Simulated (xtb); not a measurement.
xtb input:

```bash
xtb mol.xyz --gfn 2 --ohess tight --chrg -1 --uhf 0
```
mol.xyz:
```
7

C      0.09817231     1.02209802     0.24828333
C     -0.61769156    -0.41419880     0.08435513
C      0.78847075    -0.16895817     0.02186222
O      1.80370292    -0.75142488    -0.09830185
H      0.11810792     1.70554162    -0.59746245
H     -1.18697962    -0.62615700    -0.80990651
H     -1.06070028    -0.81420805     1.00443373
```

Predict the final energy.

-12.11947 Eh (GFN2-xTB).
